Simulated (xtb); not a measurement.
xtb input:

```bash
xtb mol.xyz --gfn 1 --sp --chrg 1 --uhf 0
```
mol.xyz:
```
3

Al     0.00000000     0.00000000     0.00000000
F      0.00000000     0.00000000     1.59180744
F     -0.00000000    -0.00000000    -1.59180744
```

Q: Which total energy does the run end on?

A: -11.09580 Eh (GFN1-xTB).
